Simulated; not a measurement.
Reaction (ligand exchange at the Al–C bond): `F[C@H]1C[C@@H]1[AlH2]` + `NCS` → `[AlH2][NH]CS` + `FC1CC1`

Computed with an electronic-structure code on PBE0-D4/def2-TZVP structures; ΔE is electronic, products minus reactants. CBS: MP2 limit from def2 TZ/QZ plus the TZ coupled-cluster correction, frozen cores. Functionals use def2-TZVPP. B3LYP here is the variant with VWN-RPA as its local correlation; programs differ in this. HSE06 is defined as in plane-wave codes. One conformer a species, not always the lowest.

`F[C@H]1C[C@@H]1[AlH2]`:

Z-matrix (Å, degrees):
```
C
C 1 1.468
C 1 1.501 2 62.5
F 1 1.366 2 117.4 3 107.9
H 1 1.085 2 120.8 3 -111.4
H 2 1.083 1 116.3 3 -106.6
H 2 1.084 1 119.0 3 109.2
Al 3 1.932 1 121.8 2 -109.2
H 3 1.087 1 111.4 2 103.1
H 8 1.590 3 117.2 1 32.7
H 8 1.586 3 121.7 1 -148.0
```

`NCS`:

```xyz
8

N     0.297    1.014    0.424
C     0.357   -0.271   -0.234
S    -0.474   -1.577    0.705
H     0.834    1.701   -0.093
H    -0.657    1.346    0.484
H     1.401   -0.588   -0.287
H    -0.044   -0.299   -1.255
H    -1.715   -1.327    0.257
```

`[AlH2][NH]CS`:

```xyz
10

Al    0.115   -1.222    1.493
N     0.135   -0.569   -0.159
C     0.361    0.784   -0.555
S    -1.137    1.780   -0.926
H     0.522   -0.228    2.655
H    -0.259   -2.748    1.668
H    -0.139   -1.153   -0.937
H     1.020    0.858   -1.423
H     0.833    1.338    0.259
H    -1.452    1.160   -2.075
```

`FC1CC1`:

Cartesian coordinates in Å:
```
F 1.257 1.029 -1.011
C 0.470 0.673 0.046
C 0.289 -0.774 0.310
C -0.843 0.055 -0.254
H 0.573 1.372 0.868
H 0.781 -1.453 -0.375
H 0.239 -1.111 1.337
H -1.078 -0.091 -1.300
H -1.687 0.299 0.379
```

| level | ΔE (kJ/mol) | difference from CCSD(T)/CBS |
| --- | --- | --- |
| LDA (SPW92) | -104.8 | -3.3 |
| PBE-D4 | -100.6 | 0.9 |
| revPBE-D4 | -99.6 | 1.9 |
| BLYP-D4 | -108.2 | -6.7 |
| r2SCAN-D4 | -105.2 | -3.7 |
| B97M-V | -104.9 | -3.4 |
| PBE0-D4 | -100.2 | 1.3 |
| r2SCANh-D4 | -104.7 | -3.2 |
| r2SCAN0-D4 | -104.2 | -2.7 |
| HSE06-D4 | -100.1 | 1.4 |
| BHLYP-D4 | -108.1 | -6.6 |
| CAM-B3LYP-D4 | -108.8 | -7.3 |
| ωB97X-V | -102.3 | -0.8 |
| B2PLYP | -107.1 | -5.6 |
| PBE-QIDH | -101.8 | -0.3 |
| revPBE | -98.2 | 3.3 |
| BLYP | -107.4 | -5.9 |
| r2SCAN | -105.1 | -3.6 |
| PBE0 | -99.9 | 1.6 |
| B3LYP | -107.1 | -5.6 |
| r2SCANh | -104.6 | -3.1 |
| r2SCAN0 | -104.0 | -2.5 |
| CAM-B3LYP | -108.4 | -6.9 |
| LC-ωPBE | -101.4 | 0.1 |
| RPA@PBE/def2-TZVPP | -102.0 | -0.5 |
| HF/def2-SVP | -110.0 | -8.5 |
| MP2/def2-SVP | -110.1 | -8.6 |
| CCSD/def2-SVP | -109.7 | -8.2 |
| CCSD(T)/def2-SVP | -109.5 | -8.0 |
| HF/def2-TZVPP | -107.3 | -5.8 |
| MP2/def2-TZVPP | -104.7 | -3.2 |
| SCS-MP2/def2-TZVPP | -105.4 | -3.9 |
| CCSD/def2-TZVPP | -104.3 | -2.8 |
| CCSD(T)/def2-TZVPP | -103.9 | -2.4 |
| HF/def2-QZVPP | -107.3 | -5.8 |
| MP2/def2-QZVPP | -103.4 | -1.9 |
| SCS-MP2/def2-QZVPP | -104.2 | -2.7 |
| HF/CBS(def2) | -107.3 | -5.8 |
| MP2/CBS(def2) | -102.4 | -0.9 |
| CCSD/CBS(def2) | -101.9 | -0.4 |
| CCSD(T)/CBS | -101.5 | 0 |

Largest T1 diagnostic among the species: 0.012.

Leaving LDA and LC-ωPBE aside and taking each functional with its dispersion term where it has one, the values spread over 9.3 kJ/mol, from CAM-B3LYP-D4 to revPBE-D4. LDA lies −4.6 kJ/mol from PBE without D4. At CCSD(T), def2-SVP lies −8.0 kJ/mol from the extrapolated value and def2-TZVPP −2.4 kJ/mol.

CCSD(T)/CBS has its own doubt, a few kJ/mol and more with outer-core shells, so smaller differences from it don't rank the levels.

Wall-clock times of runs on species here (8 to 11 atoms): revPBE-D4/def2-TZVPP single point (4 runs), 1.2 to 2.1 s each; PBE-D4/def2-TZVPP single point (4 runs), 1.6 to 2.6 s each; CAM-B3LYP-D4/def2-TZVPP single point (4 runs), 1.9 to 3.6 s each; r2SCANh-D4/def2-TZVPP single point (4 runs), 2.9 to 4.8 s each; B97M-V/def2-TZVPP single point (4 runs), 5.5 to 10 s each; PBE0-D4/def2-TZVP vibrational analysis (4 runs), 53 s to 2.2 min each. They ran on 2 to 4 threads of AMD EPYC 9R14 or Arm Neoverse V2 (where recorded). Some hosts were shared, and the program was a development build.
